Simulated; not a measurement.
Results of a calculation; reference values are marked as such.
Species: Rn II. Configuration: [Xe] 4f14 5d9 6s2 6p6 (not the ground configuration).

Code: a radial shooting solver on a logarithmic mesh with Libxc functionals. Model: Dirac Kohn-Sham, PBE, spin-unpolarised, spherical densities, finite nucleus; open shells fill j = l - 1/2 first; Fermi nuclear charge, rms radius 5.6915 fm.

Energy parts (eV):
part                       energy
total                  -642463.87
kinetic                 761068.42
electron-nucleus      -1635441.79
Hartree                 243435.91
exchange-correlation    -11526.40

Orbitals (lengths in bohr, moments of r in powers of bohr; <r^-3> diverges for s and p1/2):
orbital,occ.,eigenvalue (eV),<r^4>,<r^-3>
1s1/2,2,-98371.49,2.787e-07,-
2s1/2,2,-17910.75,0.00003909,-
2p1/2,2,-17242.70,0.00002275,-
2p3/2,4,-14492.30,0.00003891,27700
3s1/2,2,-4404.260,0.001400,-
3p1/2,2,-4098.968,0.001201,-
3p3/2,4,-3476.887,0.001780,6675
3d3/2,4,-2977.787,0.001149,1179
3d5/2,6,-2847.527,0.001290,940.6
4s1/2,2,-1062.024,0.02967,-
4p1/2,2,-927.0279,0.03080,-
4p3/2,4,-770.6440,0.04449,1690
4d3/2,4,-551.3203,0.04922,274.7
4d5/2,6,-522.1761,0.05473,213.8
4f5/2,6,-235.8916,0.06977,49.70
4f7/2,8,-228.8440,0.07368,46.87
5s1/2,2,-216.0829,0.6159,-
5p1/2,2,-166.9469,0.7809,-
5p3/2,4,-133.9139,1.153,354.5
5d3/2,4,-62.8803,2.412,43.99
5d5/2,5,-58.3033,2.741,33.70
6s1/2,2,-32.6744,19.34,-
6p1/2,2,-20.3819,36.81,-
6p3/2,4,-16.0275,60.71,44.79

The highest occupied level is 6p3/2 at -16.027 eV. The electron density at the nucleus is 3.76e+06 e/bohr^3. Summed over all electrons, <r^2> = 66.46 bohr^2, which gives a Langevin (diamagnetic) susceptibility term of -52.6 x 10^-6 cm^3/mol.

Time and hardware: the run behind this took 0.18 s on one thread (processor not recorded).
